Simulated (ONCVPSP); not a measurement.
**Building the ONCV potential for oxygen (PBEsol, non-relativistic).**

```
Element                 : oxygen (O)
Generator               : ONCVPSP 4.0.1
Type                    : optimised norm-conserving Vanderbilt (ONCV)
Functional              : PBEsol
Relativity              : non-relativistic
Frozen core             : [He]
Valence charge          : 6
Reference configuration : 2s2 2p4
Partial waves           : 2s: rc 0.90 bohr, ncon 4, nbas 7, qcut 6.2 1/bohr, 1 projector; 2p: rc 1.15 bohr, ncon 4, nbas 8, qcut 9.4 1/bohr, 2 projectors, debl 3 Ha
Local potential         : polynomial inside 0.75 bohr (lpopt 4, dvloc0 4 Ha)
Core correction         : Teter function, fcfact 3.5, rcfact 1.05
```

All-electron outer shells of the reference configuration (PBEsol, non-relativistic, ld1.x):

```json
{"shell": "1s", "level (eV)": "-512.34", "outermost node (bohr)": "–", "outermost maximum (bohr)": "0.13"}
{"shell": "2s", "level (eV)": "-23.76", "outermost node (bohr)": "0.28", "outermost maximum (bohr)": "0.88"}
{"shell": "2p", "level (eV)": "-8.98", "outermost node (bohr)": "–", "outermost maximum (bohr)": "0.82"}
```

Does the generator finish with these settings?

Yes, a potential is produced and its reference levels are reproduced.

Estimate the cutoffs (Ha) at which the residual kinetic energy of the hardest occupied pseudo-wave falls to 1 and 0.1 mHa per electron.

121 Ha and 151 Ha.

Does the potential have ghost states?

No bound ghost flagged; no localised positive-energy state flagged.

Which valence shell sets the plane-wave cutoff?

2s: 121 Ha for 1 mHa per electron, against 37 Ha for 2p.

Tests: 2s2 2p3; 2s2 2p2; 2s2 2p1; 2s0 2p6. Which has the largest error in its energy relative to the reference configuration, and how large is it?

2s2 2p1, with +435 meV (all-electron minus pseudo) on +103.56 eV.

The ONCVPSP run behind this took 2.7 s on one thread (processor not recorded).
